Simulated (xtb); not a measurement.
xtb input (GFN1-xTB):

```bash
xtb mol.xyz --gfn 1 --sp --chrg 0 --uhf 1
```
mol.xyz:
```
3

B      0.00000000     0.00000000     0.00000000
O     -0.00000000    -0.00000000    -1.26121028
O      0.00000000     0.00000000     1.26121028
```

End of the output:

```
         :::::::::::::::::::::::::::::::::::::::::::::::::::::
         ::                     SUMMARY                     ::
         :::::::::::::::::::::::::::::::::::::::::::::::::::::
         :: total energy             -10.766426879380 Eh    ::
         :: gradient norm              0.034870327696 Eh/a0 ::
         :: HOMO-LUMO gap             10.550589960630 eV    ::
         ::.................................................::
         :: SCC energy               -10.849412952891 Eh    ::
         :: -> electrostatic           0.052024408950 Eh    ::
         :: repulsion energy           0.083362078051 Eh    ::
         :: dispersion energy         -0.000376004540 Eh    ::
         :: halogen bond corr.         0.000000000000 Eh    ::
         :: add. restraining           0.000000000000 Eh    ::
         :: total charge              -0.000000000000 e     ::
         :::::::::::::::::::::::::::::::::::::::::::::::::::::

           -------------------------------------------------
          |                Property Printout                |
           -------------------------------------------------

    * Orbital Energies and Occupations

         #    Occupation            Energy/Eh            Energy/eV
      -------------------------------------------------------------
         1        2.0000           -0.8335342             -22.6816
         2        2.0000           -0.8239346             -22.4204
         3        2.0000           -0.6736554             -18.3311
         4        2.0000           -0.6384310             -17.3726
         5        2.0000           -0.6384310             -17.3726
         6        2.0000           -0.6104095             -16.6101
         7        1.5000           -0.5777750             -15.7221
         8        1.5000           -0.5777750             -15.7221 (HOMO)
         9                         -0.1900479              -5.1715 (LUMO)
        10                         -0.1900479              -5.1715
        11                          0.1027200               2.7952
        12                          1.3591515              36.9844
      -------------------------------------------------------------
                  HL-Gap            0.3877270 Eh           10.5506 eV
             Fermi-level           -0.4808432 Eh          -13.0844 eV

  Mulliken/CM5 charges         n(s)   n(p)   n(d)
     1B     0.71594  0.63759   0.752  1.532  0.000
     2O    -0.35797 -0.31879   1.767  4.591  0.000
     3O    -0.35797 -0.31879   1.767  4.591  0.000

Wiberg/Mayer (AO) data.
largest (>0.10) Wiberg bond orders for each atom

 ---------------------------------------------------------------------------
     #   Z sym  total        # sym  WBO       # sym  WBO       # sym  WBO
Note: The following floating-point exceptions are signalling: IEEE_DENORMAL
normal termination of xtb
 ---------------------------------------------------------------------------
     1   5 B    3.211 --     3 O    1.606     2 O    1.606
     2   8 O    1.756 --     1 B    1.606     3 O    0.151
     3   8 O    1.756 --     1 B    1.606     2 O    0.151
 ---------------------------------------------------------------------------

Topologies differ in total number of bonds
Writing topology from bond orders to xtbtopo.mol

 dipole moment from electron density (au)
     X       Y       Z
  -0.0000  -0.0000  -0.0000  total (Debye):    0.000

           -------------------------------------------------
          | TOTAL ENERGY              -10.766426879380 Eh   |
          | GRADIENT NORM               0.034870327696 Eh/α |
          | HOMO-LUMO GAP              10.550589960630 eV   |
           -------------------------------------------------

------------------------------------------------------------------------
------------------------------------------------------------------------
 total:
 SCF:
```
